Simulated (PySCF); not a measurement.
## How methods differ on the ionisation energy of Fr⁶⁴⁺

Fr⁶⁴⁺ [Ar] 3d5 [3d3/2^4 3d5/2^1, M_J = 5/2] → Fr⁶⁵⁺ [Ar] 3d4 [3d3/2^4, M_J = 0], as a difference of total energies. Computed with PySCF 2.14 in an even-tempered Gaussian basis (15 s from 21 bohr⁻², ratio 2.8; 13 p from 28 bohr⁻², ratio 2.8; 8 d from 28 bohr⁻², ratio 2.8; 3 f from 91 bohr⁻², ratio 3), with the two-component X2C-1e Hamiltonian. Correlated levels: [Ne] frozen; the 72 highest virtual spinors dropped. "Screened" scales the spin-orbit matrix elements by Boettger's factors to mimic the two-electron term; Breit and QED terms are absent.

```tsv
method	ionisation energy (eV)
GHF (spin-free)	7269.2
GMP2 (spin-free)	7269.1
GHF (screened spin-orbit)	7175.4
GMP2 (screened spin-orbit)	7175.3
```

Breit and QED terms and the two-electron picture change are absent.

The spin-free rows relax to the high-spin LS determinant and lack the spin-orbit shift.

The labels give the starting determinants; with spin-orbit coupling the two ends relaxed to ⟨J²⟩ = 8.75, ⟨L²⟩ = 7.07, ⟨S²⟩ = 2.65 and ⟨J²⟩ = 0.00, ⟨L²⟩ = 2.52, ⟨S²⟩ = 2.52.

For comparison: 7172 ± 24 eV (theoretical estimate listed by NIST; NIST Atomic Spectra Database, ionization energies).
